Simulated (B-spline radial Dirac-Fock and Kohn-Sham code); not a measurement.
## Total conversion coefficients of Rn against transition energy

These are calculated numbers from an atomic code on a B-spline grid; the model is a Dirac-Hartree-Slater potential of the neutral atom with a Latter tail (no hole, which puts coefficients of high multipoles low close above an edge), finite nucleus with surface currents. Subshells within 1 keV of threshold and pair formation are left out.

```
energy (keV)        E1        E4        E5       M1        M3        M5
          10      12.5  4.57e+10  1.24e+13      569  5.59e+08  7.57e+13
          20      7.67  1.93e+08  1.93e+10      298  1.62e+07  1.11e+11
        20.9      6.85  1.40e+08  1.30e+10      261  1.21e+07  7.47e+10
        27.5      3.33  1.98e+07  1.17e+09      115  2.01e+06  6.74e+09
          28      3.18  1.75e+07  9.98e+08      109  1.79e+06  5.77e+09
        30.1      2.62  1.06e+07  5.39e+08     88.3  1.12e+06  3.10e+09
        31.5      2.32  7.72e+06  3.68e+08     77.2    835000  2.10e+09
          50     0.676    337000  8.81e+06     19.7     45300  4.37e+07
        52.8     0.584    234000  5.77e+06     16.8     32400  2.80e+07
         100     0.468      3580     48200     13.4       823    176000
         172     0.124       119      1030     2.84      66.8      3350
         200    0.0864      48.2       368     1.85      35.1      1220
         231    0.0613      20.8       141     1.24      19.3       484
         249    0.0513      13.6      86.6     1.01      14.3       305
         361    0.0221      1.91      8.88    0.363      3.38      36.4
         461    0.0131     0.622      2.33    0.187      1.38      10.4
         500    0.0111     0.442      1.54    0.151      1.04      7.02
         504    0.0109     0.428      1.48    0.148      1.01      6.76
         560   0.00880     0.282     0.894    0.112     0.703      4.13
         616   0.00730     0.198     0.580   0.0867     0.509      2.68
         921   0.00343    0.0540     0.120   0.0302     0.141     0.507
         982   0.00306    0.0450    0.0966   0.0255     0.116     0.397
        1000   0.00296    0.0428    0.0909   0.0244     0.110     0.370
        1130   0.00239    0.0308    0.0614   0.0177    0.0769     0.236
        2000  0.000910   0.00781    0.0127  0.00403    0.0160    0.0364
        2110  0.000834   0.00693    0.0111  0.00350    0.0139    0.0310
        2150  0.000809   0.00665    0.0107  0.00334    0.0133    0.0294
```

Q: How fast do they fall between 2000 and 2150 keV?

A: As powers of the energy: E1 E^-1.63, E4 E^-2.21, E5 E^-2.46, M1 E^-2.60, M3 E^-2.59, M5 E^-2.96.
